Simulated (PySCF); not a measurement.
Mean harmonic wavenumber (cm⁻¹) of eight silicon and germanium compounds: PBE-D3(BJ) beside B3LYP-D3(BJ), computed with PySCF for isolated molecules in the bases named; differences from unrounded values. The eight are the first of their class met in an unordered collection, after screening for sound electronic states; none was chosen by its value. Each level has its own optimised geometry.

| molecule | basis | B3LYP-D3(BJ) | PBE-D3(BJ) | difference |
|---|---|---|---|---|
| CH₉FN₂Si₂, SMILES N[SiH2]N[SiH2]CF | def2-SVP | 1201 | 1166 | -35 |
| CH7ClN2Si2, SMILES [SiH2]1CN[Si@]1(N)Cl | def2-SVP | 1186 | 1155 | -31 |
| CH₅ClF₂Si₂, SMILES FC[Si@](F)([SiH3])Cl | def2-SVP | 975 | 945 | -31 |
| H7NO2Si2, SMILES O([SiH3])[Si@@H](O)N | def2-SVP | 1164 | 1130 | -34 |
| C2H9FOSi2, SMILES O[C@H]([SiH3])C[SiH2]F | def2-SVP | 1182 | 1145 | -36 |
| CH₉ClOSi₃, SMILES CO[Si@H]([SiH3])[SiH2]Cl | def2-SVP | 1072 | 1038 | -34 |
| Cl2H5NSi2, SMILES [SiH](Cl)(Cl)[SiH2]N | def2-SVP | 1020 | 993 | -27 |
| CH5Ge2N, SMILES [CH]1=[N][GeH2][GeH2]1 | def2-SVP | 1054 | 1020 | -34 |

PBE-D3(BJ) lies below B3LYP-D3(BJ) in 8 and above it in 0 of the eight; the mean signed difference is -33 and the largest -36 cm⁻¹.
